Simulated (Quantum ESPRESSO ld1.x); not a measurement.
The berkelium ion Bk+, configuration [Rn] 5f9 7s1.

Calculated with ld1.x of Quantum ESPRESSO 7.5: Dirac Kohn-Sham, LDA (Slater exchange, Perdew-Zunger correlation), spin-unpolarised, spherical densities, point nucleus; open shells are shared between the two j in proportion to 2j + 1.

Energy parts (hartree):
part                     energy
total                 -32213.03
kinetic                40838.56
electron-nucleus      -84440.01
Hartree                11901.52
exchange-correlation    -513.10

Orbitals (lengths in bohr, moments of r in powers of bohr; <r^-3> diverges for s and p1/2):
1s1/2: occ. 2; eigenvalue (hartree) -4847.99; <1/r> 136.0; <r^2> 0.0002241
2s1/2: occ. 2; eigenvalue (hartree) -924.241; <1/r> 34.78; <r^2> 0.003274
2p1/2: occ. 2; eigenvalue (hartree) -892.541; <1/r> 34.62; <r^2> 0.002230
2p3/2: occ. 4; eigenvalue (hartree) -708.891; <1/r> 24.23; <r^2> 0.003389; <r^-3> 42880
3s1/2: occ. 2; eigenvalue (hartree) -237.333; <1/r> 12.55; <r^2> 0.02124
3p1/2: occ. 2; eigenvalue (hartree) -222.962; <1/r> 12.43; <r^2> 0.01898
3p3/2: occ. 4; eigenvalue (hartree) -180.056; <1/r> 9.673; <r^2> 0.02505; <r^-3> 10880
3d3/2: occ. 4; eigenvalue (hartree) -157.848; <1/r> 9.580; <r^2> 0.01866; <r^-3> 1949
3d5/2: occ. 6; eigenvalue (hartree) -149.423; <1/r> 9.057; <r^2> 0.02025; <r^-3> 1451
4s1/2: occ. 2; eigenvalue (hartree) -62.4218; <1/r> 5.384; <r^2> 0.09744
4p1/2: occ. 2; eigenvalue (hartree) -55.8610; <1/r> 5.266; <r^2> 0.09656
4p3/2: occ. 4; eigenvalue (hartree) -44.3680; <1/r> 4.315; <r^2> 0.1230; <r^-3> 2956
4d3/2: occ. 4; eigenvalue (hartree) -34.0965; <1/r> 4.143; <r^2> 0.1206; <r^-3> 503.0
4d5/2: occ. 6; eigenvalue (hartree) -32.0264; <1/r> 3.958; <r^2> 0.1288; <r^-3> 363.6
4f5/2: occ. 6; eigenvalue (hartree) -18.4827; <1/r> 3.712; <r^2> 0.1186; <r^-3> 92.81
4f7/2: occ. 8; eigenvalue (hartree) -17.9193; <1/r> 3.643; <r^2> 0.1225; <r^-3> 86.22
5s1/2: occ. 2; eigenvalue (hartree) -14.3492; <1/r> 2.431; <r^2> 0.4041
5p1/2: occ. 2; eigenvalue (hartree) -11.6988; <1/r> 2.316; <r^2> 0.4338
5p3/2: occ. 4; eigenvalue (hartree) -8.78876; <1/r> 1.954; <r^2> 0.5538; <r^-3> 744.3
5d3/2: occ. 4; eigenvalue (hartree) -4.93988; <1/r> 1.733; <r^2> 0.6810; <r^-3> 107.1
5d5/2: occ. 6; eigenvalue (hartree) -4.50787; <1/r> 1.660; <r^2> 0.7315; <r^-3> 76.02
6s1/2: occ. 2; eigenvalue (hartree) -2.24283; <1/r> 1.011; <r^2> 1.980
6p1/2: occ. 2; eigenvalue (hartree) -1.46879; <1/r> 0.8914; <r^2> 2.500
6p3/2: occ. 4; eigenvalue (hartree) -1.01973; <1/r> 0.7321; <r^2> 3.515; <r^-3> 106.4
5f5/2: occ. 3.85714; eigenvalue (hartree) -0.40489; <1/r> 1.114; <r^2> 1.860; <r^-3> 9.407
7s1/2: occ. 1; eigenvalue (hartree) -0.35164; <1/r> 0.3495; <r^2> 14.39
5f7/2: occ. 5.14286; eigenvalue (hartree) -0.35112; <1/r> 1.075; <r^2> 2.040; <r^-3> 8.372

The highest occupied level is 5f7/2 at -9.555 eV. Summed over all electrons, <r^2> = 70.30 bohr^2, which gives a Langevin (diamagnetic) susceptibility term of -55.7 x 10^-6 cm^3/mol. For comparison, the ionisation energy in NIST's Atomic Spectra Database is 11.9 eV (semi-empirical). In exact Kohn-Sham theory the highest level is minus the ionisation energy, but local and semilocal functionals leave it too shallow, through self-interaction and a potential that decays too fast; potentials with the right tail come closer.

Beside tabulated values, note that spin-unpolarised runs miss the spin-polarisation part of the exchange energy of open shells.

Run time: the run behind this took 0.93 s on one thread (processor not recorded).
